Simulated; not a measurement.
Results of a calculation; reference values are marked as such.
Question: Species: At2+. Configuration: [Hg] 6p3. Level of theory: scalar-relativistic Kohn-Sham, LDA (Slater exchange, Perdew-Wang correlation), spin-polarised, spherical densities, finite nucleus; open shells are filled with parallel spins first (spin-orbit coupling, left out, can overturn this in heavy ions); Fermi nuclear charge, rms radius 5.5391 fm; hard spherical wall at 1.5 bohr (a radial shooting solver on a logarithmic mesh with Libxc functionals). Some entries of the table are withheld. Estimate them.

orbital,occ.,eigenvalue (eV),<r^2> (bohr^2),<1/r> (bohr^-1)
1s up,1,-95628.15,0.0003257,107.1
1s down,1,-95627.23,0.0003257,107.1
2s up,1,-17221.54,0.004919,25.19
2s down,1,-17220.99,0.004919,25.19
2p up,3,-14637.29,0.004241,21.85
2p down,3,-14636.55,0.004241,21.85
3s up,1,-4103.610,0.03161,9.319
3s down,1,-4102.986,0.03161,9.319
3p up,3,-3370.450,0.03304,8.359
3p down,3,-3369.771,0.03304,8.359
3d up,5,-2652.336,0.02742,7.821
3d down,5,-2651.686,0.02741,7.821
4s up,1,-875.8137,0.1507,4.017
4s down,1,-874.8897,0.1507,4.017
4p up,3,-637.1022,0.1745,3.582
4p down,3,-636.1275,0.1744,3.583
4d up,5,-370.3208,0.1966,3.212
4d down,5,-369.2792,0.1963,3.214
5s up,1,-94.6576,0.6719,1.728
5s down,1,-92.9925,0.6715,1.728
4f up,7,-78.4804,0.2238,2.806
4f down,7,-77.3829,0.2233,2.809
5p up,3,-23.7271,0.7682,1.573
5p down,3,-22.0729,0.7673,1.574
5d up,5,66.5367,0.8592,1.462
5d down,5,68.2587,0.8575,1.463
5f up,0,171.7562,0.9124,1.431
5f down,0,173.5955,0.9104,1.432
6s up,1,215.0765,0.9815,1.628
6s down,1,217.8143,0.9804,1.630
6p up,3,286.2412,(1),1.663
6p down,0,289.0387,(2),1.663
6d up,0,377.9010,0.9151,1.705
6d down,0,380.6098,0.9160,1.704
7s up,0,685.6378,0.9232,1.875
7s down,0,687.5747,0.9239,1.875

Answer: 
(1) 6p up <r^2> (bohr^2): 0.9575
(2) 6p down <r^2> (bohr^2): 0.9574

Time and hardware: the calculation behind this took 0.23 s of wall time on one thread (processor not recorded).
